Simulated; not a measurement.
Stretching the Se1–H2 bond in H2OSe (SMILES O[SeH]) (multiplicity 1 held, fragments rigid). Energies count from the point at 1.482 Å.
Geometry at that point (charge 0, multiplicity 1):
| atom | x (Å) | y (Å) | z (Å) |
|---|---|---|---|
| Se | -0.2423 | -0.0634 | 0.2813 |
| H | -1.3282 | -0.3874 | -0.6732 |
| O | 1.0652 | 0.1787 | -0.9608 |
| H | 1.0461 | 1.1122 | -1.2051 |

R- and RO- levels are restricted; in cc, def2 and unpolarised 6-31G sets they are followed outwards from rest. U- levels take the lowest unrestricted solution at each point, which mixes spins at long bonds. Active spaces are followed from a long bond inwards. Curves can end on different states.

Correlated levels freeze the cores. Filled d and f shells under p-block atoms count as core.

Run with an electronic-structure code (Gaussian orbitals). Values without a source in brackets are computed.

```json
[
 {"level": "U-HF/cc-pVDZ", "energy at R = 4.741 Å (kcal/mol)": "53.61"},
 {"level": "R-MP2/cc-pVDZ", "energy at R = 4.741 Å (kcal/mol)": "?"},
 {"level": "U-SCS-MP2/cc-pVDZ", "energy at R = 4.741 Å (kcal/mol)": "69.92"},
 {"level": "R-CCSD(T)/cc-pVDZ", "energy at R = 4.741 Å (kcal/mol)": "61.33"},
 {"level": "U-CCSD(T)/cc-pVDZ", "energy at R = 4.741 Å (kcal/mol)": "70.29"},
 {"level": "R-CCSDT(Q)/cc-pVDZ", "energy at R = 4.741 Å (kcal/mol)": "69.21"},
 {"level": "CASSCF(4,3)/cc-pVDZ", "energy at R = 4.741 Å (kcal/mol)": "?"},
 {"level": "SC-NEVPT2 on CASSCF(4,3)/cc-pVDZ", "energy at R = 4.741 Å (kcal/mol)": "68.30"},
 {"level": "FIC-MRCISD+Q on CASSCF(4,3)/cc-pVDZ", "energy at R = 4.741 Å (kcal/mol)": "70.71"}
]
```

At this length R-CCSD(T) lies well below U-CCSD(T) and FIC-MRCISD+Q: on a closed-shell reference its curve turns over as the bond breaks, which is a failure of the method and not the bond's true energy.

Q: Fill in the missing entries.

A: 
- R-MP2/cc-pVDZ, energy at R = 4.741 Å (kcal/mol): 83.53
- CASSCF(4,3)/cc-pVDZ, energy at R = 4.741 Å (kcal/mol): 66.95

Doubts at one or more of the structures used: a spin-contaminated determinant (U-HF/cc-pVDZ, U-SCS-MP2/cc-pVDZ, U-CCSD(T)/cc-pVDZ); a restricted determinant that unrestricted orbitals would lower (R-MP2/cc-pVDZ, R-CCSD(T)/cc-pVDZ, R-CCSDT(Q)/cc-pVDZ); other coupled-cluster roots lie near (R-CCSD(T)/cc-pVDZ, R-CCSDT(Q)/cc-pVDZ); active orbitals that take no part (CASSCF(4,3)/cc-pVDZ, SC-NEVPT2 on CASSCF(4,3)/cc-pVDZ, FIC-MRCISD+Q on CASSCF(4,3)/cc-pVDZ).

The program is a quantum-chemistry and plane-wave code.
